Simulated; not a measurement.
Reactions of C2H8B2O (`BCCBO`).

Computed with an electronic-structure code on PBE0-D4/def2-TZVP structures; ΔE is electronic, products minus reactants. CCSD(T)/CBS is the MP2 limit (def2-TZVPP, def2-QZVPP) plus CCSD(T) − MP2 in def2-TZVPP, frozen cores. This one scheme is used for every species. Functionals use def2-TZVPP. def2 core potentials past Kr. For Br, I outer-core shells are correlated without core-valence functions, which leaves a few kJ/mol of doubt a bond. Scalar relativity is left out up to krypton. One conformer a species, not always the lowest. Close contacts that the SMILES don't draw, and that count in the energies: Br···Al 2.72 Å in `[OH][AlH][CH2]Br`.

| reaction | CCSD(T)/CBS(def2) (kcal/mol) |
| --- | --- |
| `BCCBO` + HBr → `OBCCBr` + BH₃ | ? |
| `BCCBO` + HI → `BCCI` + `BO` | 7.4 |
| `BCCBO` + `[OH][AlH][CH2]Br` → `B[CH2][AlH][OH]` + `OBCCBr` | -13.4 |
| `BCCBO` + `N#CO` → `BCOC#N` + `CBO` | 4.7 |

(1) Fill in the missing values. (Best estimate.)

Largest T1 diagnostic: 0.014, for `N#CO`.

## Answers

(1) The calculation gave: `BCCBO` + HBr → `OBCCBr` + BH₃: +10.3 kcal/mol.

Wall times of runs on species here (2 to 13 atoms): PBE0-D4/def2-TZVPP single point (12 runs), 0.35 to 6 s each; CCSD(T)/def2-TZVPP single point (12 runs), 0.8 s to 7.9 min each. They ran on 2 to 4 threads of various AMD EPYC and Arm Neoverse processors (where recorded). Some hosts were shared, and the program was a development build.
